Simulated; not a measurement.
Species: the tantalum ion Ta2+. Configuration: [Kr] 4d10 4f14 5s1 5p6 5d3 6p1 (not the ground configuration).

Method: scalar-relativistic Kohn-Sham, SCAN, spin-polarised, spherical densities, finite nucleus; open shells are filled with parallel spins first (spin-orbit coupling, left out, can overturn this in heavy ions); meta-GGA in the generalised Kohn-Sham scheme; Fermi nuclear charge, rms radius 5.3507 fm; computed with a radial shooting solver on a logarithmic mesh with Libxc functionals.

Energy parts (hartree):
part                       energy
total                 -15600.9414
kinetic                17136.2256
electron-nucleus      -38464.5576
Hartree                 6043.0197
exchange-correlation    -315.6292

Orbitals (lengths in bohr, moments of r in powers of bohr):
1s up: occ. 1; eigenvalue (hartree) -2479.122; <r^2> 0.0004788; <r^4> 6.212e-07
1s down: occ. 1; eigenvalue (hartree) -2479.114; <r^2> 0.0004788; <r^4> 6.212e-07
2s up: occ. 1; eigenvalue (hartree) -427.6367; <r^2> 0.007369; <r^4> 0.00009380
2s down: occ. 1; eigenvalue (hartree) -427.6270; <r^2> 0.007369; <r^4> 0.00009380
2p up: occ. 3; eigenvalue (hartree) -374.7541; <r^2> 0.006083; <r^4> 0.00007333
2p down: occ. 3; eigenvalue (hartree) -374.7439; <r^2> 0.006083; <r^4> 0.00007332
3s up: occ. 1; eigenvalue (hartree) -99.06582; <r^2> 0.04784; <r^4> 0.003452
3s down: occ. 1; eigenvalue (hartree) -99.06207; <r^2> 0.04784; <r^4> 0.003451
3p up: occ. 3; eigenvalue (hartree) -83.23520; <r^2> 0.04860; <r^4> 0.003710
3p down: occ. 3; eigenvalue (hartree) -83.22994; <r^2> 0.04860; <r^4> 0.003710
3d up: occ. 5; eigenvalue (hartree) -64.73638; <r^2> 0.04043; <r^4> 0.002886
3d down: occ. 5; eigenvalue (hartree) -64.72761; <r^2> 0.04043; <r^4> 0.002886
4s up: occ. 1; eigenvalue (hartree) -21.11081; <r^2> 0.2374; <r^4> 0.08174
4s down: occ. 1; eigenvalue (hartree) -21.09940; <r^2> 0.2375; <r^4> 0.08178
4p up: occ. 3; eigenvalue (hartree) -15.89416; <r^2> 0.2702; <r^4> 0.1089
4p down: occ. 3; eigenvalue (hartree) -15.88387; <r^2> 0.2701; <r^4> 0.1088
4d up: occ. 5; eigenvalue (hartree) -9.19501; <r^2> 0.3174; <r^4> 0.1632
4d down: occ. 5; eigenvalue (hartree) -9.17977; <r^2> 0.3167; <r^4> 0.1622
4f up: occ. 7; eigenvalue (hartree) -1.81951; <r^2> 0.5106; <r^4> 0.6331
4f down: occ. 7; eigenvalue (hartree) -1.78659; <r^2> 0.4963; <r^4> 0.5840
5s up: occ. 1; eigenvalue (hartree) -3.62807; <r^2> 1.341; <r^4> 2.641
5p up: occ. 3; eigenvalue (hartree) -2.35094; <r^2> 1.820; <r^4> 5.050
5p down: occ. 3; eigenvalue (hartree) -2.23025; <r^2> 1.786; <r^4> 4.851
5d up: occ. 3; eigenvalue (hartree) -0.89275; <r^2> 3.859; <r^4> 25.62
6p up: occ. 1; eigenvalue (hartree) -0.55391; <r^2> 12.42; <r^4> 223.9

The highest occupied level is 6p up at -15.073 eV. Spin moment in Bohr magnetons: 5. The density falls to 0.001 e/bohr^3 at r = 4.32 bohr.

Empty levels of this run are not shown, since the potential may be unsettled where no density lies.

The calculation behind this took 0.35 s on one thread (processor not recorded).
